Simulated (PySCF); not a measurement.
C6H13N2, charge -1, singlet, geometry from GFN2-xTB (a state made from the parent by changing its charge) (in this run its highest filled SCF level lies above zero, so its values depend strongly on the basis, on diffuse functions most of all); MP2/STO-3G (PySCF).

Input for PySCF:
```python
from pyscf import gto, scf, mp

mol = gto.M(
    atom='''
C     2.74901732    0.20059176    0.47162256
C     1.37774268    0.30187835   -0.19698174
N     1.43394256    0.84588122   -1.38567019
N     0.42742750   -0.18797426    0.57377218
C    -0.95517514   -0.23427438    0.19940476
C    -1.23936253   -1.11618671   -1.04288859
C    -1.68995621   -0.88282262    1.39404339
C    -1.59192643    1.16107376   -0.02318718
H     3.24721346    1.16939265    0.45257520
H     3.37421879   -0.51099719   -0.06899904
H     2.62929872   -0.13432790    1.49938523
H     0.51490875    0.90487194   -1.83189238
H    -0.74286950   -0.70879924   -1.91961954
H    -0.84751480   -2.11733855   -0.87003258
H    -2.31175744   -1.18233958   -1.24188820
H    -1.52967732   -0.28320210    2.28691874
H    -2.76178115   -0.96483134    1.20403838
H    -1.28175581   -1.87421361    1.57561228
H    -1.11246292    1.66920956   -0.85564952
H    -2.66195125    1.07727425   -0.22825414
H    -1.44749812    1.76839117    0.86901238
''',
    basis='sto-3g',
    charge=-1,
    verbose=4,
)

mf = scf.RHF(mol)
mf.kernel()

pt = mp.MP2(mf, frozen=8)
pt.kernel()
print('E(MP2) = %.10f' % pt.e_tot)
```

Question: Write the output that PySCF gives for this input, abridged.

Answer: 
```
PySCF version 2.14.0

[INPUT] verbose = 4
[INPUT] num. atoms = 21
[INPUT] num. electrons = 64
[INPUT] charge = -1
[INPUT] spin (= nelec alpha-beta = 2S) = 0
[INPUT] symmetry False subgroup None
[INPUT] Mole.unit = angstrom
[INPUT] Symbol           X                Y                Z      unit          X                Y                Z       unit  Magmom
[INPUT]  1 C      2.749017320000   0.200591760000   0.471622560000 AA    5.194889846486   0.379063489244   0.891237472566 Bohr   0.0
[INPUT]  2 C      1.377742680000   0.301878350000  -0.196981740000 AA    2.603556335324   0.570467404436  -0.372241540140 Bohr   0.0
[INPUT]  3 N      1.433942560000   0.845881220000  -1.385670190000 AA    2.709758716758   1.598483839713  -2.618537158074 Bohr   0.0
[INPUT]  4 N      0.427427500000  -0.187974260000   0.573772180000 AA    0.807720913108  -0.355219869868   1.084272278095 Bohr   0.0
[INPUT]  5 C     -0.955175140000  -0.234274380000   0.199404760000 AA   -1.805019415593  -0.442714416202   0.376820384335 Bohr   0.0
[INPUT]  6 C     -1.239362530000  -1.116186710000  -1.042888590000 AA   -2.342055750748  -2.109287185779  -1.970773813534 Bohr   0.0
[INPUT]  7 C     -1.689956210000  -0.882822620000   1.394043390000 AA   -3.193554399408  -1.668292968371   2.634360212860 Bohr   0.0
[INPUT]  8 C     -1.591926430000   1.161073760000  -0.023187180000 AA   -3.008304963157   2.194111416819  -0.043817419801 Bohr   0.0
[INPUT]  9 H      3.247213460000   1.169392650000   0.452575200000 AA    6.136344107401   2.209831840579   0.855243178770 Bohr   0.0
[INPUT] 10 H      3.374218790000  -0.510997190000  -0.068999040000 AA    6.376349397461  -0.965644739522  -0.130389288458 Bohr   0.0
[INPUT] 11 H      2.629298720000  -0.134327900000   1.499385230000 AA    4.968654480469  -0.253842941888   2.833427439918 Bohr   0.0
[INPUT] 12 H      0.514908750000   0.904871940000  -1.831892380000 AA    0.973036516642   1.709960144404  -3.461774887878 Bohr   0.0
[INPUT] 13 H     -0.742869500000  -0.708799240000  -1.919619540000 AA   -1.403819901293  -1.339436440900  -3.627555193964 Bohr   0.0
[INPUT] 14 H     -0.847514800000  -2.117338550000  -0.870032580000 AA   -1.601570858516  -4.001189972484  -1.644123295649 Bohr   0.0
[INPUT] 15 H     -2.311757440000  -1.182339580000  -1.241888200000 AA   -4.368588428026  -2.234297992433  -2.346828575329 Bohr   0.0
[INPUT] 16 H     -1.529677320000  -0.283202100000   2.286918740000 AA   -2.890671193759  -0.535174406902   4.321650087735 Bohr   0.0
[INPUT] 17 H     -2.761781150000  -0.964831340000   1.204038380000 AA   -5.219009989486  -1.823266988997   2.275302781665 Bohr   0.0
[INPUT] 18 H     -1.281755810000  -1.874213610000   1.575612280000 AA   -2.422167439470  -3.541750421832   2.977475687702 Bohr   0.0
[INPUT] 19 H     -1.112462920000   1.669209560000  -0.855649520000 AA   -2.102250242534   3.154348912906  -1.616943251416 Bohr   0.0
[INPUT] 20 H     -2.661951250000   1.077274250000  -0.228254140000 AA   -5.030358819444   2.035753293546  -0.431337811398 Bohr   0.0
[INPUT] 21 H     -1.447498120000   1.768391170000   0.869012380000 AA   -2.735375012623   3.341774992399   1.642195397056 Bohr   0.0

nuclear repulsion = 393.085090549736
number of shells = 37
number of NR pGTOs = 159
number of NR cGTOs = 53
basis = sto-3g
ecp = {}

******** <class 'pyscf.scf.hf.RHF'> ********
method = RHF
initial guess = minao
damping factor = 0
level_shift factor = 0
DIIS = <class 'pyscf.scf.diis.CDIIS'>
diis_start_cycle = 1
diis_space = 8
diis_damp = 0
SCF conv_tol = 1e-09
SCF conv_tol_grad = None
SCF max_cycles = 50
direct_scf = True
direct_scf_tol = 1e-13
Set gradient conv threshold to 3.16228e-05
Initial guess from minao.
init E= -340.960329312022
  HOMO = -0.185799444503348  LUMO = 0.185926244149749  gap/eV = 10.11517
cycle= 1 E= -339.161096891274  delta_E=  1.8  |g|= 0.606  |ddm|=  5.6
  HOMO = 0.169304073478441  LUMO = 0.656113517431691  gap/eV = 13.24676
cycle= 2 E= -339.284324410713  delta_E= -0.123  |g|= 0.173  |ddm|=    1
  HOMO = 0.0815644216467533  LUMO = 0.627971102621368  gap/eV = 14.86848
cycle= 3 E= -339.293234929225  delta_E= -0.00891  |g|= 0.0415  |ddm|= 0.259
  HOMO = 0.0668219326819413  LUMO = 0.607006638764929  gap/eV = 14.69917
cycle= 4 E= -339.293919306975  delta_E= -0.000684  |g|= 0.00727  |ddm|= 0.0716
  HOMO = 0.0692034561974453  LUMO = 0.610076941379837  gap/eV = 14.71792
cycle= 5 E= -339.293951481523  delta_E= -3.22e-05  |g|= 0.0024  |ddm|= 0.0184
  HOMO = 0.0693717095758479  LUMO = 0.610166365829182  gap/eV = 14.71577
cycle= 6 E= -339.293954892955  delta_E= -3.41e-06  |g|= 0.000865  |ddm|= 0.00502
  HOMO = 0.0691515832898728  LUMO = 0.609973492205688  gap/eV = 14.71651
cycle= 7 E= -339.293955786249  delta_E= -8.93e-07  |g|= 0.000432  |ddm|= 0.00348
  HOMO = 0.0691315890213271  LUMO = 0.609954664176622  gap/eV = 14.71655
cycle= 8 E= -339.29395588991  delta_E= -1.04e-07  |g|= 0.000131  |ddm|= 0.00104
  HOMO = 0.0691337161421031  LUMO = 0.609957036644343  gap/eV = 14.71655
cycle= 9 E= -339.2939559088  delta_E= -1.89e-08  |g|= 2.59e-05  |ddm|= 0.000611
  HOMO = 0.0691348168195529  LUMO = 0.609958139474955  gap/eV = 14.71655
cycle= 10 E= -339.293955909289  delta_E= -4.89e-10  |g|= 4.58e-06  |ddm|= 9.35e-05
  HOMO = 0.0691351889985947  LUMO = 0.609958534707597  gap/eV = 14.71655
Extra cycle  E= -339.293955909302  delta_E= -1.31e-11  |g|= 1.74e-06  |ddm|= 8.94e-06
converged SCF energy = -339.293955909302

******** <class 'pyscf.mp.mp2.RMP2'> ********
nocc = 24, nmo = 45
frozen orbitals 8
E(RMP2) = -339.711436578571  E_corr = -0.417480669269611
E(SCS-RMP2) = -339.741976852526  E_corr = -0.448020943224219
E_corr(same-spin) = -0.0611029152684394
E_corr(oppo-spin) = -0.356377754001172
E(MP2) = -339.7114365786
```
